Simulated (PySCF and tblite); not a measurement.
Values are calculated unless marked as measured or tabulated.
C9H8O3S2, numbered as in [CH3:1][O:2][C:3](=[O:4])[c:5]1[cH:6][c:7]2[s:8][cH:9][c:10]([O:11][CH3:12])[c:13]2[s:14]1.

Conformers came from 150 starts (ETKDG and KDG, MMFF94s, GFN2-xTB); geometries are GFN2-xTB. Weights use CAM-B3LYP-D3(BJ)/6-31G* energies plus GFN2-xTB zero-point and thermal terms (modes under about 100 cm⁻¹ blended into free rotors). Symmetry numbers and mirror images are counted. Conformers within 2.5 kcal/mol (GFN2-xTB free energy) were kept, 4 at most. (PySCF 2.14, tblite 0.8.)

Torsions listed: C1–O2–C3–O4, O2–C3–C5–S14, C9–C10–O11–C12.

```
conformer           shape  symmetry  dipole D
        1    0°, 0°, 180°        Cs      2.50
        2    0°, 180°, 0°        Cs      2.80
        3  0°, 180°, 180°        Cs      0.91
        4      0°, 0°, 0°        Cs      3.02
```

Task: Which of these conformers is the most populated at 298.15 K, and with what share?

Result: Conformer 4, about 57 %. The lead over the next is within the error of the method.

Task: Give the DFT energies and free energies relative to the lowest, and all weights.

Result: 
```tsv
conformer	shape	E(DFT) kcal/mol	G(298.15 K) kcal/mol	weight %
1	0°, 0°, 180°	3.41	3.31	0.2
2	0°, 180°, 0°	0.14	0.18	42.2
3	0°, 180°, 180°	3.35	3.27	0.2
4	0°, 0°, 0°	0.00	0.00	57.4
```

Task: How does its share change from 250 K to 350 K?

Result: From 59 % to 56 %; the mixing entropy goes from 1.37 to 1.47 cal/(mol K).

The minima are those of GFN2-xTB; planar forms about aryl–S or allylic bonds may be saddles in DFT.


Conformer gaps in 6-31G* on xTB geometries can be 2 kcal/mol off for S=O, P=O and other polar bonds.

Timing: the run behind this (22 atoms in its input) took 5.8 min of wall time on one thread of Arm Neoverse V1. The host was shared with other jobs, which can slow a run.
